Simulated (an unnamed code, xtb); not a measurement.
## C5H12AlB: which of two structures lies lower

Structure I: `[AlH2][C@@H]1CBCCC1`, a singlet. Structure II: a singlet given by its coordinates. Both are isolated molecules in the gas phase, relaxed with PBE-D3(BJ)/def2-SVP; the shapes shown needn't be the lowest conformers.

I (Å):

```xyz
19

C     1.1049   -1.6984   -0.6696
C    -0.3679   -1.8473   -0.2350
C    -0.5403    0.8514   -0.5022
C     0.9611    0.8251   -0.8377
C     1.6897   -0.3562   -0.1715
Al    1.2920   -1.5118   -2.6451
B    -1.2401   -0.5523   -0.3734
H    -0.0071   -1.4954   -3.5951
H     2.7505   -1.3181   -3.2915
H     1.7242   -2.5386   -0.2841
H    -0.8740   -2.7390   -0.6652
H    -0.4386   -2.0268    0.8762
H    -2.4547   -0.6085   -0.2509
H    -0.6782    1.2708    0.5286
H    -1.1118    1.5579   -1.1417
H     1.4539    1.7912   -0.5964
H     1.0817    0.7448   -1.9574
H     1.5942   -0.2613    0.9377
H     2.7780   -0.2975   -0.3890
```

II (Å):

```yaml
atoms:
  - { symbol: C, position_ang: [-0.8536, -0.8421, 1.0458] }
  - { symbol: C, position_ang: [-0.8786, -1.3999, -0.3801] }
  - { symbol: C, position_ang: [-0.4614, -0.4749, -1.5401] }
  - { symbol: C, position_ang: [1.0218, -0.0659, -1.5441] }
  - { symbol: C, position_ang: [1.3937, 0.9606, -0.4545] }
  - { symbol: Al, position_ang: [0.6298, 0.5341, 1.3061] }
  - { symbol: B, position_ang: [-0.4145, -1.5974, 2.2693] }
  - { symbol: H, position_ang: [0.2438, -2.6229, 2.1559] }
  - { symbol: H, position_ang: [-0.5969, -1.1365, 3.3860] }
  - { symbol: H, position_ang: [-1.6010, -0.0192, 1.2185] }
  - { symbol: H, position_ang: [-0.2446, -2.3132, -0.4033] }
  - { symbol: H, position_ang: [-1.9143, -1.7559, -0.5778] }
  - { symbol: H, position_ang: [-0.6945, -0.9959, -2.4929] }
  - { symbol: H, position_ang: [-1.0973, 0.4417, -1.5397] }
  - { symbol: H, position_ang: [1.6375, -0.9850, -1.4175] }
  - { symbol: H, position_ang: [1.2868, 0.3299, -2.5494] }
  - { symbol: H, position_ang: [2.4937, 1.1177, -0.3959] }
  - { symbol: H, position_ang: [0.9839, 1.9649, -0.7225] }
  - { symbol: H, position_ang: [0.8828, 1.3720, 2.6416] }
```

Close contacts (Å): C1–C2 1.53, C1–Al6 2.04, C1–B7 1.50, C2–C3 1.54, C3–C4 1.54, C4–C5 1.54, C5–Al6 1.97, Al6–B7 2.56, C1–H10 1.12, C2–H11 1.11, C2–H12 1.11, C3–H13 1.11, C3–H14 1.12, C4–H15 1.11, C4–H16 1.11, C5–H17 1.11, C5–H18 1.12, Al6–H19 1.60.

Q: Which of the two would you expect CCSD(T)/def2-SVP + ΔMP2/def2-TZVPP electronic energies to favour?

A: Structure II; the calculation gives E(II) − E(I) = −36.5 kJ/mol.

How the difference moves with the method:

```
                             level             geometry  E(II) − E(I) (kJ/mol)  departure from the last row (kJ/mol)  job, with rough time for the two
               PBE-D3(BJ)/def2-SVP  PBE-D3(BJ)/def2-SVP                   −32.8                                  +3.7                optimisation, 63 s
                       HF/def2-SVP  PBE-D3(BJ)/def2-SVP                   −13.2                                 +23.3           part of the CCSD(T) run
                      MP2/def2-SVP  PBE-D3(BJ)/def2-SVP                   −29.4                                  +7.1           part of the CCSD(T) run
                  CCSD(T)/def2-SVP  PBE-D3(BJ)/def2-SVP                   −28.5                                  +8.0                      single point
CCSD(T)/def2-SVP + ΔMP2/def2-TZVPP  PBE-D3(BJ)/def2-SVP                   −36.5                                                     single point, 2 min
```

None of the levels shown reverses the order. The largest departure from CCSD(T)/def2-SVP + ΔMP2/def2-TZVPP is that of HF/def2-SVP, 23.3 kJ/mol. Levels run at GFN2-xTB geometries aren't shown. The last row adds to CCSD(T) the change of the MP2 difference between the two basis sets, here −8.0 kJ/mol.

With thermal terms from frequencies at re-optimised GFN2-xTB minima (ideal gas, soft modes damped towards free rotors, one conformer each, 298.15 K, 1 atm): the zero-point term adds +5.0 kJ/mol; ΔH is −30.9 and ΔG −31.7 kJ/mol.

The correlated steps freeze 11 core orbitals. Mirror images aren't counted in ΔG. Run with the unnamed code, xtb 6.7.1; the last row on 4 threads of Arm Neoverse V1 on a shared host.
